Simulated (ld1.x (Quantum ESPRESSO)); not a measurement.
**Pseudopotential generation for Ni: PAW, PBE, scalar-relativistic.**

The input file (ld1.x (Quantum ESPRESSO) 7.5):

```
&input
   title='Ni', zed=28., rel=1, dft='PBE', iswitch=3,
   config='[Ar] 3d8 4s0 4p0',
   nld=3, rlderiv=1.55, eminld=-12.0, emaxld=5.0, deld=0.04
 /
 &inputp
   pseudotype=3, lpaw=.true., tm=.true., lloc=-2, rcloc=1.40,
   nlcc=.true., rcore=0.70,
   which_augfun='BESSEL', rmatch_augfun=0.80,
   file_pseudopw='Ni.UPF', file_wfcaegen='ae.wfc', file_wfcncgen='nc.wfc', file_beta='beta', file_chi='chi', file_wfcusgen='us.wfc'
 /
6
3S  1  0   2.00   0.00  1.00  1.20  0.0
4S  2  0   0.00   0.00  1.00  1.20  0.0
3P  2  1   6.00   0.00  1.20  1.40  0.0
4P  3  1   0.00   0.00  1.20  1.40  0.0
3D  3  2   8.00   0.00  1.30  1.35  0.0
3D  3  2   0.00   0.75  1.30  1.35  0.0
 &test
   configts(1)='3s2 3p6 3d8 4s0 4p0'
 /
```

Command:

```bash
ld1.x < Ni.in > Ni.out
```

Resulting log (shortened: banner, matrices, multipoles, cross overlaps and the repeated all-electron block are left out):

```
Program LD1 v.7.5
     --------------------------- All-electron run ----------------------------

     Ni
     scalar relativistic calculation

     atomic number is 28.00
     dft =PBE   lsd =0 sic =0 latt =0  beta=0.20 tr2=1.0E-14
     Exchange-correlation= PBE
                           (   1   4   3   4   0   0   0)
     mesh =1195 r(mesh) =  98.77016 a.u. xmin = -7.00 dx = 0.01250
     1 Ry =  13.60569312 eV, c = 137.03599908

     n l     nl                  e(Ry)          e(Ha)          e(eV)
     1 0     1S 1( 2.00)      -605.0465      -302.5232     -8232.0769
     2 0     2S 1( 2.00)       -73.5871       -36.7936     -1001.2036
     2 1     2P 1( 6.00)       -63.5099       -31.7549      -864.0959
     3 0     3S 1( 2.00)        -9.6097        -4.8048      -130.7463
     3 1     3P 1( 6.00)        -6.6955        -3.3477       -91.0968
     3 2     3D 1( 8.00)        -2.0848        -1.0424       -28.3656
     4 0     4S 1( 0.00)        -1.5912        -0.7956       -21.6493
     4 1     4P 1( 0.00)        -1.1041        -0.5520       -15.0218

     final scf error:  1.4E-15 reached in  34 iterations

     Etot =   -3039.116953 Ry,   -1519.558476 Ha,  -41349.292622 eV

     Ekin =    3081.383681 Ry,    1540.691841 Ha,   41924.360760 eV
     Encl =   -7257.101036 Ry,   -3628.550518 Ha,  -98737.889659 eV
     Eh   =    1262.241214 Ry,     631.120607 Ha,   17173.666607 eV
     Exc  =    -125.640812 Ry,     -62.820406 Ha,   -1709.430330 eV

     normalization and overlap integrals

     s(1S/1S) =  1.000000  <r> =   0.0541  <r2> =    0.0039  r(max) =   0.0353
     s(2S/2S) =  1.000000  <r> =   0.2449  <r2> =    0.0708  r(max) =   0.2055
     s(2P/2P) =  1.000000  <r> =   0.2153  <r2> =    0.0569  r(max) =   0.1641
     s(3S/3S) =  1.000000  <r> =   0.7407  <r2> =    0.6338  r(max) =   0.6410
     s(3P/3P) =  1.000000  <r> =   0.7790  <r2> =    0.7163  r(max) =   0.6491
     s(3D/3D) =  1.000000  <r> =   0.9690  <r2> =    1.2282  r(max) =   0.6331
     s(4S/4S) =  1.000000  <r> =   2.3490  <r2> =    6.2677  r(max) =   2.0244
     s(4P/4P) =  1.000000  <r> =   2.8282  <r2> =    9.1203  r(max) =   2.4419

     ------------------------ End of All-electron run ------------------------

     --------------------- Generating PAW atomic setup --------------------

      Generating local potential from pseudized AE potential:
      Matching radius rcloc =   1.4000
      Enforcing V''(0)=0 (lloc=-2)

      Local pseudo, rcloc= 1.409 Estimated cut-off energy=    15.88 Ry

      Computing core charge for nlcc:

       r > 0.71 : true rho core
       r < 0.71 : rho core = a sin(br)/r    a=   0.50  b=   4.06

      Integrated core pseudo-charge :   0.10
      Wfc-us  3S rcutus= 1.213  Estimated cut-off energy=    36.69 Ry
      Wfc-us  4S rcutus= 1.213  Estimated cut-off energy=    74.96 Ry
      Wfc-us  3P rcutus= 1.409  Estimated cut-off energy=    43.05 Ry
      Wfc-us  4P rcutus= 1.409  Estimated cut-off energy=    81.88 Ry
      Wfc-us  3D rcutus= 1.340  Estimated cut-off energy=    64.67 Ry
      Wfc-us  3D rcutus= 1.340  Estimated cut-off energy=   113.07 Ry

     Required augmentation: BESSEL   radius:    0.800000
     Suggested rho cutoff for augmentation: 154.07 Ry

     Estimated PAW energy = -426.686565 Ryd

     ------------------- End of pseudopotential generation -------------------

     Computing logarithmic derivative in   1.54738
     Computing logarithmic derivative in   1.54738
     Computing the partial wave expansion
     R is outside the sphere for l=    0 j= 0.00
     R is outside the sphere for l=    0 j= 0.00
     R is outside the sphere for l=    1 j= 0.00
     R is outside the sphere for l=    1 j= 0.00
     R is outside the sphere for l=    2 j= 0.00
     R is outside the sphere for l=    2 j= 0.00

     ---------------------- Testing the pseudopotential ----------------------

     Ni
     scalar relativistic calculation

     atomic number is 28.00   valence charge is 18.00
     dft = SLA  PW   PBX  PBC   lsd =0 sic =0 latt =0  beta=0.20 tr2=1.0E-14
     mesh =1195 r(mesh) =  98.77016 xmin = -7.00 dx = 0.01250

     n l     nl             e AE (Ry)        e PS (Ry)    De AE-PS (Ry)
     1 0     3S   1( 2.00)       -9.60968       -9.60968        0.00000
     2 1     3P   1( 6.00)       -6.69549       -6.69550        0.00001
     3 2     3D   1( 8.00)       -2.08483       -2.08484        0.00001
     2 0     4S   1( 0.00)       -1.59120       -1.59119       -0.00000
     3 1     4P   1( 0.00)       -1.10409       -1.10408       -0.00001

     eps = 3.7E-16  iter =  4

     Etot =   -3039.116953 Ry,   -1519.558476 Ha,  -41349.292622 eV
     Etotps =  -426.686579 Ry,    -213.343290 Ha,   -5805.366660 eV

     Ekin =     378.138800 Ry,     189.069400 Ha,    5144.840466 eV
     Encl =    -951.171145 Ry,    -475.585572 Ha,  -12941.342700 eV
     Ehrt =     271.986569 Ry,     135.993284 Ha,    3700.565789 eV
     Ecxc =    -125.640803 Ry,     -62.820402 Ha,   -1709.430216 eV
     (Ecc =      -0.078602 Ry,      -0.039301 Ha,      -1.069433 eV)

     ---------------------- End of pseudopotential test ----------------------
```

Generation and configuration tests took about 4.8 s on one core of a shared server CPU.

Transferability test of the new file with ld1.x, input:

```
&input
   title='Ni', zed=28., rel=1, dft='PBE', iswitch=2,
   config='[Ar] 3d8 4s0 4p0'
 /
 &test
   file_pseudo='Ni.UPF', nconf=8,
   configts(1)='3s2 3p6 3d8 4s0 4p0',
   configts(2)='3s2 3p6 3d8 4s2 4p0',
   configts(3)='3s2 3p6 3d8 4s1 4p0',
   configts(4)='3s2 3p6 3d7 4s0 4p0',
   configts(5)='3s2 3p5 3d8 4s2 4p0',
   configts(6)='3s2 3p6 3d8 4s1.5 4p0',
   configts(7)='3s2 3p6 3d8 4s0 4p1',
   configts(8)='3s2 3p6 3d6 4s0 4p0'
 /
```

```bash
ld1.x < Ni.test.in > Ni.test.out
```

Pseudopotential blocks of its output, shortened (energy terms left out; the distinct warnings before each block abridged to one line each):

```
     ---------------------- Testing the pseudopotential ----------------------

     n l     nl             e AE (Ry)        e PS (Ry)    De AE-PS (Ry)
     1 0     3S   1( 2.00)       -9.60968       -9.60968        0.00000
     2 1     3P   1( 6.00)       -6.69549       -6.69550        0.00001
     3 2     3D   1( 8.00)       -2.08483       -2.08484        0.00001
     2 0     4S   1( 0.00)       -1.59120       -1.59119       -0.00000
     3 1     4P   1( 0.00)       -1.10409       -1.10408       -0.00001

     eps = 3.8E-16  iter =  4

     Etot =   -3039.116953 Ry,   -1519.558476 Ha,  -41349.292622 eV
     Etotps =  -426.686579 Ry,    -213.343290 Ha,   -5805.366660 eV

     ---------------------- End of pseudopotential test ----------------------

          Warning: n=1, l=0 expected 0 nodes, found 1
     ---------------------- Testing the pseudopotential ----------------------

     n l     nl             e AE (Ry)        e PS (Ry)    De AE-PS (Ry)
     1 0     3S   1( 2.00)       -8.16269       -8.16262       -0.00006
     2 1     3P   1( 6.00)       -5.24690       -5.24671       -0.00019
     3 2     3D   1( 8.00)       -0.65222       -0.65214       -0.00007
     2 0     4S   1( 2.00)       -0.41473       -0.41471       -0.00002
     3 1     4P   1( 0.00)       -0.09004       -0.09006        0.00002

     eps = 5.2E-15  iter = 15

     Etot =   -3041.077413 Ry,   -1520.538706 Ha,  -41375.966038 eV
     Etotps =  -428.647203 Ry,    -214.323602 Ha,   -5832.042307 eV
     dEtot_ae =      -1.960460 Ry
     dEtot_ps =      -1.960624 Ry,   Delta E=       0.000164 Ry

     ---------------------- End of pseudopotential test ----------------------

          ---------------------- Testing the pseudopotential ----------------------

     n l     nl             e AE (Ry)        e PS (Ry)    De AE-PS (Ry)
     1 0     3S   1( 2.00)       -8.83216       -8.83212       -0.00004
     2 1     3P   1( 6.00)       -5.91742       -5.91730       -0.00011
     3 2     3D   1( 8.00)       -1.31740       -1.31736       -0.00004
     2 0     4S   1( 1.00)       -0.96899       -0.96897       -0.00002
     3 1     4P   1( 0.00)       -0.55731       -0.55732        0.00002

     eps = 7.9E-15  iter = 10

     Etot =   -3040.392221 Ry,   -1520.196111 Ha,  -41366.643535 eV
     Etotps =  -427.961964 Ry,    -213.980982 Ha,   -5822.719144 eV
     dEtot_ae =      -1.275269 Ry
     dEtot_ps =      -1.275384 Ry,   Delta E=       0.000115 Ry

     ---------------------- End of pseudopotential test ----------------------

          BEWARE! Errors in PS-KS equations
     Warning: n=2, l=0 expected 1 nodes, found 4
     Warning: n=2, l=1 expected 0 nodes, found 1
     Warning: n=3, l=1 expected 1 nodes, found 3
     ---------------------- Testing the pseudopotential ----------------------

     n l     nl             e AE (Ry)        e PS (Ry)    De AE-PS (Ry)
     1 0     3S   1( 2.00)      -11.06764      -14.17544        3.10779  !
     2 1     3P   1( 6.00)       -8.13681       -8.13681        0.00000
     3 2     3D   1( 7.00)       -3.45909       -3.56918        0.11009  !
     2 0     4S   1( 0.00)       -2.46040       -2.46040        0.00000
     3 1     4P   1( 0.00)       -1.87049       -1.87049        0.00000

     eps = 1.2E-18  iter = 11

     Etot =   -3036.363194 Ry,   -1518.181597 Ha,  -41311.825830 eV
     Etotps =  -189.585631 Ry,     -94.792816 Ha,   -2579.443918 eV
     dEtot_ae =       2.753758 Ry
     dEtot_ps =     237.100948 Ry,   Delta E=    -234.347190 Ry

     ---------------------- End of pseudopotential test ----------------------

          BEWARE! Errors in PS-KS equations
     ---------------------- Testing the pseudopotential ----------------------

     n l     nl             e AE (Ry)        e PS (Ry)    De AE-PS (Ry)
     1 0     3S   1( 2.00)       -9.42248       -7.77638       -1.64609  !
     2 1     3P   1( 5.00)       -6.49249       -6.49249        0.00000
     3 2     3D   1( 8.00)       -1.82240       -1.95844        0.13604  !
     2 0     4S   1( 2.00)       -1.10930       -0.10112       -1.00818  !
     3 1     4P   1( 0.00)       -0.64713       -0.64713        0.00000

     eps = 3.0E-16  iter = 24

     Etot =   -3035.232496 Ry,   -1517.616248 Ha,  -41296.441893 eV
     Etotps =  -151.314665 Ry,     -75.657332 Ha,   -2058.740897 eV
     dEtot_ae =       3.884457 Ry
     dEtot_ps =     275.371915 Ry,   Delta E=    -271.487458 Ry

     ---------------------- End of pseudopotential test ----------------------

          ---------------------- Testing the pseudopotential ----------------------

     n l     nl             e AE (Ry)        e PS (Ry)    De AE-PS (Ry)
     1 0     3S   1( 2.00)       -8.48230       -8.48225       -0.00006
     2 1     3P   1( 6.00)       -5.56705       -5.56689       -0.00016
     3 2     3D   1( 8.00)       -0.97032       -0.97025       -0.00006
     2 0     4S   1( 1.50)       -0.68198       -0.68196       -0.00002
     3 1     4P   1( 0.00)       -0.31049       -0.31051        0.00002

     eps = 6.8E-15  iter = 13

     Etot =   -3040.804182 Ry,   -1520.402091 Ha,  -41372.248545 eV
     Etotps =  -428.373951 Ry,    -214.186976 Ha,   -5828.324525 eV
     dEtot_ae =      -1.687229 Ry
     dEtot_ps =      -1.687372 Ry,   Delta E=       0.000143 Ry

     ---------------------- End of pseudopotential test ----------------------

          ---------------------- Testing the pseudopotential ----------------------

     n l     nl             e AE (Ry)        e PS (Ry)    De AE-PS (Ry)
     1 0     3S   1( 2.00)       -8.95416       -8.95397       -0.00019
     2 1     3P   1( 6.00)       -6.03947       -6.03916       -0.00031
     3 2     3D   1( 8.00)       -1.43468       -1.43447       -0.00021
     2 0     4S   1( 0.00)       -1.04178       -1.04177       -0.00001
     3 1     4P   1( 1.00)       -0.61777       -0.61780        0.00003

     eps = 7.4E-15  iter = 11

     Etot =   -3039.974426 Ry,   -1519.987213 Ha,  -41360.959135 eV
     Etotps =  -427.544169 Ry,    -213.772085 Ha,   -5817.034764 eV
     dEtot_ae =      -0.857473 Ry
     dEtot_ps =      -0.857590 Ry,   Delta E=       0.000117 Ry

     ---------------------- End of pseudopotential test ----------------------

          BEWARE! Errors in PS-KS equations
     ---------------------- Testing the pseudopotential ----------------------

     n l     nl             e AE (Ry)        e PS (Ry)    De AE-PS (Ry)
     1 0     3S   1( 2.00)      -12.72141      -14.76276        2.04135  !
     2 1     3P   1( 6.00)       -9.77000      -17.48238        7.71238  !
     3 2     3D   1( 6.00)       -5.03277      -12.59242        7.55965  !
     2 0     4S   1( 0.00)       -3.43415       -3.43415        0.00000
     3 1     4P   1( 0.00)       -2.75178       -2.75178        0.00000

     eps = 2.5E-15  iter = 25

     Etot =   -3032.132874 Ry,   -1516.066437 Ha,  -41254.269391 eV
     Etotps =  -297.404003 Ry,    -148.702002 Ha,   -4046.387602 eV
     dEtot_ae =       6.984079 Ry
     dEtot_ps =     129.282576 Ry,   Delta E=    -122.298498 Ry

     ---------------------- End of pseudopotential test ----------------------
```
